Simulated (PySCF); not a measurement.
Isomers of C2H10SSi2.

All values: CAM-B3LYP/def2-SVPD (PySCF) at GFN2-xTB geometries, gas phase, one conformer each. Core orbitals are frozen in the response; Δα² is half the sum of the squared differences of the principal polarisabilities.

(1) Rank by dipole moment, lowest first.
A. `[CH3:1][C@H:2]([SiH3:3])[SiH2:4][SH:5]` with C1–C2–Si4–S5 58°, C2–Si4–S5–H 52°
B. `[CH3:1][SiH2:2][S:3][CH2:4][SiH3:5]` with C1–Si2–S3–C4 -172°, Si2–S3–C4–Si5 -89°
C. `[SiH3:1][CH:2]([SiH3:3])[CH2:4][SH:5]` with Si1–C2–C4–S5 -179°, C2–C4–S5–H -59°
D. `[CH3:1][SiH2:2][Si@H:3]([CH3:4])[SH:5]` with C1–Si2–Si3–C4 -57°, Si2–Si3–S5–H 61°
E. `[SiH3:1][CH2:2][CH2:3][SiH2:4][SH:5]` with Si1–C2–C3–Si4 -178°, C2–C3–Si4–S5 -62°, C3–Si4–S5–H 50°

(2) Rank by polarisability anisotropy Δα, highest first.
A. `[SiH3:1][CH:2]([SiH3:3])[CH2:4][SH:5]` with Si1–C2–C4–S5 -179°, C2–C4–S5–H -59°
B. `[CH3:1][SiH2:2][S:3][CH2:4][SiH3:5]` with C1–Si2–S3–C4 -172°, Si2–S3–C4–Si5 -89°
C. `[SiH3:1][CH2:2][CH2:3][SiH2:4][SH:5]` with Si1–C2–C3–Si4 -178°, C2–C3–Si4–S5 -62°, C3–Si4–S5–H 50°
D. `[CH3:1][C@H:2]([SiH3:3])[SiH2:4][SH:5]` with C1–C2–Si4–S5 58°, C2–Si4–S5–H 52°
E. `[SiH3:1][CH2:2][CH2:3][S:4][SiH3:5]` with Si1–C2–C3–S4 55°, C2–C3–S4–Si5 77°

(3) Rank by HOMO energy, lowest first.
A. `[CH3:1][SiH2:2][Si@H:3]([CH3:4])[SH:5]` with C1–Si2–Si3–C4 -57°, Si2–Si3–S5–H 61°
B. `[CH3:1][C@H:2]([SiH3:3])[SiH2:4][SH:5]` with C1–C2–Si4–S5 58°, C2–Si4–S5–H 52°
C. `[CH3:1][SiH2:2][S:3][CH2:4][SiH3:5]` with C1–Si2–S3–C4 -172°, Si2–S3–C4–Si5 -89°

Answers

(1) B (1.12 D), C (1.34 D), E (1.63 D), A (1.88 D), D (2.41 D).

(2) B (5.35 Å³), C (4.49 Å³), A (4.17 Å³), E (3.82 Å³), D (2.20 Å³).

(3) B (-8.59 eV), A (-8.25 eV), C (-7.88 eV).

All values together:

```csv
SMILES,μ (D),HOMO (eV),LUMO (eV),α (Å³),Δα (Å³)
C[SiH2][Si@H](C)S,2.41,-8.25,0.57,15.32,4.48
[SiH3]C([SiH3])CS,1.34,-8.30,0.74,14.78,4.17
[SiH3]CC[SiH2]S,1.63,-8.55,0.79,14.87,4.49
C[C@H]([SiH3])[SiH2]S,1.88,-8.59,0.78,14.53,2.20
C[SiH2]SC[SiH3],1.12,-7.88,0.76,14.84,5.35
[SiH3]CCS[SiH3],1.75,-8.14,0.90,14.63,3.82
```

Conformers: `[CH3:1][SiH2:2][Si@H:3]([CH3:4])[SH:5]` with C1–Si2–Si3–C4 -57°, Si2–Si3–S5–H 61°; `[SiH3:1][CH:2]([SiH3:3])[CH2:4][SH:5]` with Si1–C2–C4–S5 -179°, C2–C4–S5–H -59°; `[SiH3:1][CH2:2][CH2:3][SiH2:4][SH:5]` with Si1–C2–C3–Si4 -178°, C2–C3–Si4–S5 -62°, C3–Si4–S5–H 50°; `[CH3:1][C@H:2]([SiH3:3])[SiH2:4][SH:5]` with C1–C2–Si4–S5 58°, C2–Si4–S5–H 52°; `[CH3:1][SiH2:2][S:3][CH2:4][SiH3:5]` with C1–Si2–S3–C4 -172°, Si2–S3–C4–Si5 -89°; `[SiH3:1][CH2:2][CH2:3][S:4][SiH3:5]` with Si1–C2–C3–S4 55°, C2–C3–S4–Si5 77°.

Cost: 6 timed runs behind this (TDDFT CAM-B3LYP/def2-SVPD; inputs of 15 atoms) took 58 to 75 s of wall time each (median 60 s), on one thread of Arm Neoverse N1. The hosts were shared with other jobs, which can slow a run.
